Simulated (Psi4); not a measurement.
benzonitrile (C7H5N), singlet, at a GFN2-xTB geometry.

Input for Psi4:
```
memory 2 GB

molecule mol {
0 1
N     3.119550    0.555099    0.020989
C     1.990922    0.354269    0.013396
C     0.598413    0.106483    0.004026
C    -0.297591    1.172263    0.091701
C    -1.656572    0.922704    0.081966
C    -2.125845   -0.378277   -0.014303
C    -1.235393   -1.437306   -0.101424
C     0.126265   -1.202749   -0.092854
H     0.079333    2.181717    0.166310
H    -2.353095    1.745007    0.149647
H    -3.188909   -0.567441   -0.021456
H    -1.604569   -2.449242   -0.176276
H     0.829201   -2.020051   -0.160197
}

set {
  basis 6-311g**
  reference rhf
  freeze_core true
}

energy('mp2')
print_variables()
```

Task: What does this run give for the number of basis functions, nuclear repulsion energy, MP2 correlation energy, total energy?

Result: 
The number of basis functions is 174, the nuclear repulsion energy is 301.8748 Eh and the MP2 correlation energy is -1.1039 Eh. The total energy is -323.6099 Eh.
